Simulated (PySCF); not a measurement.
## Correlation energy of P (phosphorus, neutral)

[Ne] 3s2 3p3, high-spin 4S determinant. Computed with PySCF 2.14 in dyall-v3z (18s11p2d1f, 68 functions), with scalar relativity by spin-free X2C-1e. Frozen: [Ne]; 5 electrons correlated; the 26 highest virtual orbitals of each spin left out.

| level | correlation energy (mhartree) |
| --- | --- |
| CCSD | -101.53 |
| (T) | -3.84 |
| CCSD(T) | -105.37 |

Diagnostics: T1 = 0.0048, D1 = 0.0094, largest double amplitude 0.058.

Cost of the coupled-cluster step: of the order of 1.6 core-seconds, for 5 correlated electrons.

Iterations:

```
CC2 = 0
CCSD nocc = (np.int64(4), np.int64(1)), nmo = (37, 37)
frozen orbitals [[0, 1, 2, 3, 4, 42, 43, 44, 45, 46, 47, 48, 49, 50, 51, 52, 53, 54, 55, 56, 57, 58, 59, 60, 61, 62, 63, 64, 65, 66, 67], [0, 1, 2, 3, 4, 42, 43, 44, 45, 46, 47, 48, 49, 50, 51, 52, 53, 54, 55, 56, 57, 58, 59, 60, 61, 62, 63, 64, 65, 66, 67]]
max_cycle = 100
direct = 0
conv_tol = 1e-08
conv_tol_normt = 1e-06
diis_space = 8
diis_start_cycle = 0
Init t2, MP2 energy = -0.0841241515968128
Init E_corr(UCCSD) = -0.084124151600343
cycle = 1  E_corr(UCCSD) = -0.097758946569239  dE = -0.013634795  norm(t1,t2) = 0.0425129
cycle = 2  E_corr(UCCSD) = -0.100462637766761  dE = -0.0027036912  norm(t1,t2) = 0.0120609
cycle = 3  E_corr(UCCSD) = -0.101545808146147  dE = -0.00108317038  norm(t1,t2) = 0.00442511
cycle = 4  E_corr(UCCSD) = -0.10152967416496  dE = 1.61339812e-05  norm(t1,t2) = 0.000665214
cycle = 5  E_corr(UCCSD) = -0.101529072202741  dE = 6.01962219e-07  norm(t1,t2) = 8.2241e-05
cycle = 6  E_corr(UCCSD) = -0.101528818629824  dE = 2.53572917e-07  norm(t1,t2) = 2.38106e-05
cycle = 7  E_corr(UCCSD) = -0.101529097060328  dE = -2.78430504e-07  norm(t1,t2) = 4.77144e-06
cycle = 8  E_corr(UCCSD) = -0.101529030288913  dE = 6.67714151e-08  norm(t1,t2) = 7.24029e-07
cycle = 9  E_corr(UCCSD) = -0.101529027315132  dE = 2.97378087e-09  norm(t1,t2) = 1.22964e-07
UCCSD converged
E(UCCSD) = -341.6384277415509  E_corr = -0.1015290273151323
UCCSD(T) correction = -0.00383735819147571
```
